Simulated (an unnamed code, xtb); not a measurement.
# C4H3F3N2: 4 structures ranked

4 gas-phase structures of C4H3F3N2, from a drawn sample of its isomers (lower ones may exist). Each was relaxed with GFN2-xTB:

A. `FC(F)(F)c1ncc[nH]1`, a singlet
B. `FC(F)(F)c1c[nH]cn1`, a singlet
C. `FC(F)(F)n1ccnc1`, a singlet
D. `FC(F)(F)c1cnc[nH]1`, a singlet

Problem. Which do you expect lowest at r2SCAN-D4/def2-SVP, and how would the others follow?

Solution. Calculated order at r2SCAN-D4/def2-SVP: B (0.0), A (2.0), D (2.2), C (6.4) kcal/mol. Less than 1 kcal/mol parts A and D, so the order within that pair means little.

Energies above the lowest of each column, in kcal/mol; the last columns are at PBE-D3(BJ)/def2-SVP geometries:

| structure | GFN2-xTB | HF/STO-3G | r2SCAN-D4/def2-SVP | PBE-D3(BJ)/def2-SVP | CCSD(T)/def2-SVP + ΔMP2/def2-TZVPP |
| --- | --- | --- | --- | --- | --- |
| B | 0.3 | 0.0 | 0.0 | 0.0 | 0.0 |
| A | 3.0 | 2.0 | 2.0 | 1.7 | 2.6 |
| D | 1.4 | 1.8 | 2.2 | 1.2 | 1.7 |
| C | 0.0 | 0.2 | 6.4 | 6.0 | 6.3 |

CCSD(T)/def2-SVP + ΔMP2/def2-TZVPP puts B lowest; GFN2-xTB picks C. CCSD(T)/def2-SVP + ΔMP2/def2-TZVPP orders those it was run on as B (0.0), D (1.7), A (2.6), C (6.3) kcal/mol. Less than 1 kcal/mol parts D and A, so the order within that pair means little. ΔMP2 is the change of the MP2 energy from the smaller to the larger basis.

Over these structures GFN2-xTB departs from r2SCAN-D4/def2-SVP by 2.5 kcal/mol on average once a common shift is removed. The r2SCAN-D4/def2-SVP energy: about 3.6 s on a shared host (unnamed code).

Hardware used for the timed runs behind this: 2 threads of Arm Neoverse V1. The machines were shared, and the unnamed code was a development build.
